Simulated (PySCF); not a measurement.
C₂H₅FO₂Si, SMILES FC1([SiH3])OCO1. Atoms are numbered in the order given.

```xyz
11

F     -1.6575     0.0148     0.0000
C     -0.2896     0.0696     0.0000
Si     0.4292    -1.7198     0.0000
O      0.1789     0.9166    -1.0233
C      0.6653     1.7779     0.0000
O      0.1789     0.9166     1.0233
H      1.9122    -1.6018     0.0000
H     -0.0401    -2.4220    -1.2237
H     -0.0401    -2.4220     1.2237
H      1.7668     1.8612     0.0000
H      0.1929     2.7777     0.0000
```

Geometry: B3LYP-D3(BJ)/def2-SVP. The structure was generated by enumeration, and PubChem lists no compound with its InChIKey, so it may never have been made.

Calculation: PySCF with PBE/def2-TZVP.

* **total energy**: -618.59928 hartree
* **point group**: Cs
* **highest occupied level**: -6.57 eV
* **lowest empty level**: -0.66 eV
* **orbital gap**: 5.91 eV
* **dipole moment**: 1.71 D
* **quadrupole, principal values (traceless, Buckingham form, about the centre of nuclear charge)**: -6.14, -2.48, 8.62 D·Å
* **mean static polarisability**: 59.3 bohr³ (8.79 Å³)
* **polarisability, principal values**: 49.9, 55.3, 72.9 bohr³
